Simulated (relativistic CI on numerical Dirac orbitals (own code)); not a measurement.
# Level scheme of Ac LXXXIX

Calculated at this level of theory: Dirac equation for one electron, model QED (radiative potential, 1s self-energy scaled to tabulated hydrogen-like ionisation energies) (own radial code, finite nucleus).

Configuration list: 1s, 2s, 2p, 3s, 3p, 3d, 4s, 4p, 4d, 4f, 5s, 5p, 5d, 5f, 5g, 6s, 6p, 6d. Levels of other configurations are missing.

The lowest level is 1s ²S1/2, with 100 % of that term; Hund's rules for 1s give ²S with J = 1/2, in agreement.

```tsv
No.	Configuration	Term	J	E (eV)	%	Landé g	Lifetime (s)
1	1s	²S	1/2	0	100	1.684	
2	2p	²P°	1/2	90488	100	0.584	2.43e-17
3	2s	²S	1/2	90548	100	1.920	
4	2p	²P°	3/2	94379	100	1.276	2.86e-17
5	3p	²P°	1/2	108484	100	0.630	8.85e-17
6	3s	²S	1/2	108502	100	1.967	1.09e-15
7	3d	²D	3/2	109642	100	0.774	2.01e-16
8	3p	²P°	3/2	109645	100	1.308	9.01e-17
9	3d	²D	5/2	109945	100	1.176	2.37e-16
10	4p	²P°	1/2	114609	100	0.646	2.15e-16
11	4s	²S	1/2	114617	100	1.983	1.70e-15
12	4d	²D	3/2	115092	100	0.785	4.53e-16
13	4p	²P°	3/2	115093	100	1.320	2.08e-16
14	4f	²F°	5/2	115221	100	0.843	1.06e-15
15	4d	²D	5/2	115221	100	1.187	5.39e-16
16	4f	²F°	7/2	115282	100	1.130	1.12e-15
17	5p	²P°	1/2	117373	100	0.654	4.27e-16
18	5s	²S	1/2	117377	100	1.990	2.78e-15
19	5d	²D	3/2	117618	100	0.790	8.61e-16
20	5p	²P°	3/2	117618	100	1.325	4.00e-16
21	5f	²F°	5/2	117684	100	0.848	2.02e-15
22	5d	²D	5/2	117684	100	1.192	1.03e-15
23	5g	²G	7/2	117715	100	0.880	3.59e-15
24	5f	²F°	7/2	117715	100	1.135	2.14e-15
25	5g	²G	9/2	117734	100	1.103	3.67e-15
26	6p	²P°	1/2	118846	100	0.657	7.45e-16
27	6s	²S	1/2	118848	100	1.994	4.39e-15
28	6d	²D	3/2	118986	100	0.793	1.46e-15
29	6p	²P°	3/2	118986	100	1.328	6.86e-16
30	6d	²D	5/2	119024	100	1.194	1.75e-15
```

Energies count from the lowest computed level; ° marks odd parity; lifetimes are radiative, by E1, M1, E2, M2 decay to levels of this space only; some are left blank where a channel outside the calculation adds to the decay or the decay crosses a small, uncertain gap.

A run of the calculation behind this took 1.2 s (wall time) on one thread (processor not recorded).
